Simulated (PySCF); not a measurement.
C6H10O.
Atom-mapped SMILES: `[CH2:1]=[CH:2][C@:3]1([CH3:4])[CH2:5][CH2:6][O:7]1`

Definitions: NICS(0) = −σiso at the ring centroid; NICS(1) = −σiso and NICS(1)zz = −σzz at ±1 Å along the ring normal z. Level: GIAO PBE0/pcSseg-1 (PySCF, non-relativistic, gas phase) on the GFN2-xTB geometry, one conformer.

Ring bond lengths (Å), with Mayer bond orders in brackets: C3–C5 1.545 (0.99), C5–C6 1.528 (1.05), C6–O7 1.425 (0.93), O7–C3 1.442 (0.93).

Problem. Give the NICS values of each ring in ppm.

Solution. 
```tsv
ring	type	NICS(0)	NICS(1), two faces	NICS(1)zz, two faces	rms pucker (Å)	centre to ring atoms, mean (Å)
C3–C5–C6–O7	4-membered ring with O; formal bonds all single	-1.2	0.9 / 1.4	3.6 / 3.8	0.01	1.05
```

Problem. What do they say, and how far can they be read as aromaticity?

Solution. 
- C3–C5–C6–O7: mean NICS(1)zz 3.7 ppm, deshielded. C3, C5, C6 have four or more neighbours; no verdict on aromaticity is drawn.

Problem. What is the mean of the two in-plane components of NICS at the first NICS(1) probe listed for ring C3–C5–C6–O7, 1 Å off the ring?

Solution. The isotropic value is a third of the trace: (3 × 0.9 − (3.6))/2 = -0.4 ppm.

Problem. What are the shieldings of the ring atoms and their hydrogens in the same run (means over atoms taken as equivalent)?

Solution. 
```json
{"atoms": "C3", "environment": "sp3 carbon bound to oxygen", "σ isotropic (ppm)": "100.2"}
{"atoms": "C5", "environment": "four-membered-ring carbon", "σ isotropic (ppm)": "151.8"}
{"atoms": "C6", "environment": "sp3 carbon bound to oxygen", "σ isotropic (ppm)": "122.1"}
{"atoms": "O7", "environment": "cyclic ether oxygen", "σ isotropic (ppm)": "288.5"}
{"atoms": "H on C5", "environment": "methylene hydrogen", "σ isotropic (ppm)": "29.36"}
{"atoms": "H on C5", "environment": "methylene hydrogen", "σ isotropic (ppm)": "29.34"}
{"atoms": "H on C6", "environment": "methylene hydrogen", "σ isotropic (ppm)": "27.15"}
{"atoms": "H on C6", "environment": "methylene hydrogen", "σ isotropic (ppm)": "27.07"}
```

Conformer computed: `[CH2:1]=[CH:2][C@:3]1([CH3:4])[CH2:5][CH2:6][O:7]1`: C1–C2–C3–C4 -119°.

The PBE0/pcSseg-1 NMR shielding run behind this (17 atoms in its input) took 23 s of wall time on one thread of Arm Neoverse V1, with a peak memory of 0.77 GiB. The host was shared with other jobs.
